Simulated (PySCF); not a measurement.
Cartesian coordinates in Å; atom numbers follow the order of the lines, from 1:
```xyz
18

Ru    0.0623    0.1036   -0.4208
C     0.2835   -1.0142    1.5062
C    -1.0901   -0.6019    1.3607
C    -1.1160    0.8138    1.3338
C     0.2322    1.2945    1.4171
C     1.0856    0.1501    1.5639
H     0.6393   -2.0410    1.5903
H    -1.9560   -1.2620    1.3186
H    -2.0088    1.4336    1.2440
H     0.5428    2.3378    1.4527
H     2.1692    0.1742    1.6823
C     1.6500    0.4997   -1.3687
O     2.6234    0.7386   -1.9057
C    -0.9446    1.1773   -1.6060
O    -1.5757    1.8437   -2.2771
S    -0.3417   -1.9057   -1.6609
H    -1.0769   -1.5725   -2.7495
H     0.7653   -2.1526   -2.4032
```

Total charge +1.

Geometry: PBE0-D3(BJ)/def2-SVP; GIAO shifts from PySCF, gas phase, scalar relativity only through the core potential, averaged over equivalent atoms.

At wB97X-D/pcSseg-1 (def2-TZVP on Ru) (252 basis functions, 3.3 min wall time on 1 thread of an AMD EPYC, shared host):
| atoms | δ (ppm) |
| --- | --- |
| C12/C14 | 220.0 |
| C2/C3/C4/C5/C6 | 93.3 |
| H7/H8/H9/H10/H11 | 5.46 |
| H17/H18 | 2.45 |
| O13/O15 | 441.0 |
| S16 | -220.3 |

References, each an isolated molecule treated in the same way: ¹³C (σref 184.54) and ¹H (σref 31.38) vs TMS; ¹⁷O (σref 333.19) against H2O; ³³S (σref 493.71) against CS2.

Task: Predict the values at PBE0/pcSseg-1 (def2-TZVP on Ru) on the same geometry.

Result: 
```csv
atoms,δ at PBE0/pcSseg-1 (def2-TZVP on Ru),change
C12/C14,217.1,-2.9
C2/C3/C4/C5/C6,93.6,+0.3
H7/H8/H9/H10/H11,5.51,+0.05
H17/H18,2.59,+0.14
O13/O15,438.1,-2.9
S16,-214.7,+5.6
```

Scale: ¹³C (σ = 184.41 ppm), ¹H (σ = 31.27 ppm) vs TMS; ¹⁷O (σ = 334.56 ppm) vs H2O; ³³S (σ = 495.66 ppm) vs CS2 (reference shieldings calculated alike).

The largest change is at S16 (sulfur bonded to Ru, 2 H). Cost: 252 basis functions, 3.3 min wall time on 1 thread of an AMD EPYC, shared host.

Ru is described by an effective core potential, so it has no shielding of its own here; spin–orbit effects on the atoms bonded to it, which can be large, are absent, and the values of these neighbours are rough. The averaged C atoms aren't alike in the static structure (σ from 83 to 108 ppm); the average presumes fast exchange among these sites. Unscaled 17O shifts of doubly bonded oxygen tend to come out too high, by tens of ppm or more. Experimental scales use liquid or dissolved standards, which lie at an offset from isolated H2O (liquid H2O: subtract about 36 ppm).
